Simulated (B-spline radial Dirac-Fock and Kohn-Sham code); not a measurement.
Subshell cross sections of Fr⁷⁺, photon energy 320 eV

System: the Fr⁷⁺ ion, configuration [Xe] 4f14 5d10 6s2.

These are calculated numbers from a B-spline atomic structure program; the model is the independent-particle Dirac-Slater model, thresholds from Dirac-Fock. The asymmetry parameter β is from the dipole term alone. Kinetic energies are from the vacuum level.

The last column is dσ/dΩ = σ/(4π) · [1 + β P₂(cos θ)] at θ = 0° from the polarisation vector of linearly polarised light.

| subshell | electrons | binding (eV) | kinetic (eV) | σ (kb) | β | dσ/dΩ (kb/sr) |
| --- | --- | --- | --- | --- | --- | --- |
| 5p1/2 | 2 | 271.9 | 48.08 | 52.3 | 0.15 | 4.79 |
| 5p3/2 | 4 | 236.0 | 84.01 | 178 | -0.21 | 11.1 |
| 5d3/2 | 4 | 151.2 | 168.8 | 72.7 | -0.79 | 1.19 |
| 5d5/2 | 6 | 146.1 | 173.9 | 127 | -0.50 | 5.08 |
| 6s | 2 | 105.7 | 214.3 | 19.3 | 1.48 | 3.81 |

Branching ratios of the spin-orbit partners (statistical value in brackets): 5p 3.40 (2.00), 5d 1.75 (1.50).

Run: 5.7 s of CPU time on 1 thread of Neoverse-V1 (shared host), peak memory 0.40 GiB.
